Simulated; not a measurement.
Reactions of `[SiH3]N=C[SeH]`.

Computed with an electronic-structure code on PBE0-D4/def2-TZVP structures; ΔE is electronic, products minus reactants. CCSD(T)/CBS is the MP2 limit (def2-TZVPP, def2-QZVPP) plus CCSD(T) − MP2 in def2-TZVPP, frozen cores. This one scheme is used for every species. Double bonds are as drawn, so ΔE can hold a change between cis and trans. Functionals use def2-TZVPP. Elements past krypton have def2 core potentials. For I, Se outer-core shells are correlated without core-valence functions, which leaves a few kJ/mol of doubt a bond. Scalar relativity is left out up to krypton. Each species was taken in one conformer, which may not be the lowest.

| reaction | CCSD(T)/CBS(def2) (eV) |
| --- | --- |
| `[SiH3]/N=C\[SeH]` → `N=C([SiH3])[SeH]` | 0.49 |
| `[SiH3]/N=C\[SeH]` → `N[SiH2]C=[Se]` | ? |
| `[SiH3]/N=C\[SeH]` + `C=[CH][Al]([OH])[OH]` → `[OH][Al]([OH])[SiH3]` + `C=C/N=C\[SeH]` | 0.74 |
| `[SiH3]/N=C\[SeH]` + `CC(=N)CCl` → `N=C([SiH3])CCl` + `C/N=C/[SeH]` | ? |
| `[SiH3]/N=C\[SeH]` → `N=C[SiH2][SeH]` | -0.36 |
| `[SiH3]/N=C\[SeH]` + `IC1CO1` → `[SiH3][C@H]1O[C@@H]1I` + `N=C[SeH]` | ? |
| `[SiH3]/N=C\[SeH]` + `C1[SiH2]S1` → `[SiH3][SiH]1CS1` + `N=C[SeH]` | 0.37 |
| `[SiH3]/N=C\[SeH]` → `C1N[SiH2][Se]1` | -1.06 |
| `[SiH3]/N=C\[SeH]` → `N=C[SeH]` + `[SiH2]` | 2.91 |
| `[SiH3]/N=C\[SeH]` + `NP(O)S` → `NP(S)[SeH]` + `O/C=N/[SiH3]` | -0.13 |

**Question.** Fill in the missing values. (Estimate.)

**Answer.** The calculation gave: `[SiH3]/N=C\[SeH]` → `N[SiH2]C=[Se]`: -0.46 eV; `[SiH3]/N=C\[SeH]` + `CC(=N)CCl` → `N=C([SiH3])CCl` + `C/N=C/[SeH]`: +0.99 eV; `[SiH3]/N=C\[SeH]` + `IC1CO1` → `[SiH3][C@H]1O[C@@H]1I` + `N=C[SeH]`: +0.55 eV.

Largest T1 diagnostic: 0.014, for `O/C=N/[SiH3]`.

Wall-clock times of runs on species here (3 to 11 atoms): CCSD(T)/def2-QZVPP single point, 2.1 s on 2 threads; MP2/def2-QZVPP single point (19 runs), 9 to 39 s each on 2 to 4 threads; PBE0-D4/def2-TZVP relaxation (20 runs), 1.3 to 92 s each on 2 to 4 threads; PBE0-D4/def2-TZVP vibrational analysis (9 runs), 0.9 s to 2.3 min each on 2 to 4 threads. They ran on various AMD EPYC, Arm Neoverse and Intel Xeon processors (where recorded). Some hosts were shared with other jobs. The program was a development build.
